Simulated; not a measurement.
A set of 12 reactions (redistribution), with CCSD(T)/CBS values in kJ/mol:

```csv
reaction,ΔE
`[AlH2][SiH]([SiH3])Cl` + `FC1=CB1` → `[AlH2][SiH2]Cl` + `FC1=CB1[SiH3]`,10.1
`[CH3][Ta](=[S])([Cl])[Cl]` + `ClC1=C[SiH2]1` → `[S]=[Ta]([Cl])([Cl])[Cl]` + `CC1=C[SiH2]1`,-186.8
`[NH2][Ga]([SH])[Cl]` + `FBO[SiH3]` → `[NH2][Ga]([F])[Cl]` + `[SiH3]OBS`,91.6
`C[SiH](N)O[SiH3]` + `C[O][Sn][F]` → `CO[SiH](N)O[SiH3]` + `[CH3][Sn][F]`,-0.9
`[SiH3][Si]1([SiH3])BC1` + `F[CH2][InH2]` → `[SiH3][SiH]1BC1` + `F[CH2][InH][SiH3]`,-17.4
`C#[C][Na]` + `[CH3][Al]([F])[I]` → `[Na][I]` + `C#[C][Al]([CH3])[F]`,-100.4
`[Cl][SnH3]` + `FB(F)[Si](Cl)(Cl)Cl` → `[Cl][SnH2][Si](Cl)(Cl)Cl` + `FBF`,-57.1
`F[SiH](F)C#C[SiH3]` + `[GeH3][NH][GeH3]` → `F[SiH](F)[NH][GeH3]` + `[SiH3]C#[C][GeH3]`,-61.5
`F[Si]O[SiH3]` + `[NH2][Al]([OH])[SH]` → `N[Si]F` + `[OH][Al]([SH])[O][SiH3]`,-20.5
`BCl` + `[CH3][Al]([CH3])[O]B(O)O` → `[CH3][Al]([CH3])[O]BCl` + `OBO`,-38.2
`NCBBr` + `[SiH3]C(Cl)[TeH]` → `NCB[TeH]` + `[SiH3]C(Cl)Br`,53.0
`OC(F)[SiH2][SiH3]` + `CO[SiH2]OC` → `CO[SiH2]O[SiH3]` + `C[SiH2]C(O)F`,-205.3
```

Isolated molecules relaxed with PBE0-D4/def2-TZVP; ΔE leaves out vibrations. CCSD(T)/CBS is the MP2 limit (def2-TZVPP, def2-QZVPP) plus CCSD(T) − MP2 in def2-TZVPP, frozen cores. This one scheme is used for every species. Functionals use def2-TZVPP. B3LYP here is the variant with VWN-RPA as its local correlation; programs differ in this. Elements past krypton have def2 core potentials. For Br, Ga, Ge, I, In, Na, Sn, Ta, Te outer-core shells are correlated without core-valence functions, which leaves a few kJ/mol of doubt a bond. Scalar relativity is left out up to krypton. One conformer a species, not always the lowest. Close contacts that the SMILES don't draw, and that count in the energies: Cl···Al 2.55 Å in `[CH3][Al]([CH3])[O]BCl`.

Task: Give the mean, mean absolute and largest difference (level minus CCSD(T)/CBS, kJ/mol) for: PBE-D4, B3LYP-D4, ωB97X-V, ωB97M-V, B2PLYP, r2SCAN, PBE0, B3LYP, HF/def2-TZVPP, SCS-MP2/def2-TZVPP, CCSD/def2-TZVPP, HF/def2-QZVPP, HF/CBS(def2), MP2/CBS(def2). (Estimate.)

Result: Computed: 
```tsv
level	mean	mean absolute	largest
PBE-D4	4.4	8.4	31.1
B3LYP-D4	1.2	2.8	7.7
ωB97X-V	1.3	3.5	12.1
ωB97M-V	0.2	1.7	8.1
B2PLYP	-0.3	3.1	7.1
r2SCAN	0.9	4.3	10.3
PBE0	2.0	4.4	20.8
B3LYP	1.0	4.7	10.6
HF/def2-TZVPP	-3.1	11.9	30.3
SCS-MP2/def2-TZVPP	-1.6	3.1	-8.1
CCSD/def2-TZVPP	0.2	3.3	10.4
HF/def2-QZVPP	-3.5	11.7	29.4
HF/CBS(def2)	-3.5	11.7	29.3
MP2/CBS(def2)	-2.8	4.2	-14.3
```

The largest T1 diagnostic in the set is 0.020, for `[CH3][Ta](=[S])([Cl])[Cl]` (customary mark 0.02).

CCSD(T)/CBS is a level of theory with its own doubt, and the functionals carry their triple-zeta basis error, so these figures describe this set and don't rank the functionals.

Wall-clock times of runs on species here (2 to 15 atoms): PBE-D4/def2-TZVPP single point (48 runs), 0.6 to 9.5 s each on 2 to 4 threads, plus one NVIDIA H100 GPU for 5 of the runs; wB97X-V/def2-TZVPP single point (48 runs), 1.5 to 17 s each on 2 to 4 threads, plus one NVIDIA H100 GPU for 5 of the runs; CCSD(T)/def2-QZVPP single point (8 runs), 4.4 s to 3.8 min each on 2 to 3 threads, plus one NVIDIA H100 GPU for 4 of the runs; PBE0-D4/def2-TZVP vibrational analysis (33 runs), 3.1 s to 4.8 min each on 2 to 4 threads. They ran on various AMD EPYC, Arm Neoverse and Intel Xeon processors (where recorded). Some hosts and some GPUs were shared, so the times are rough. The program was a development build.
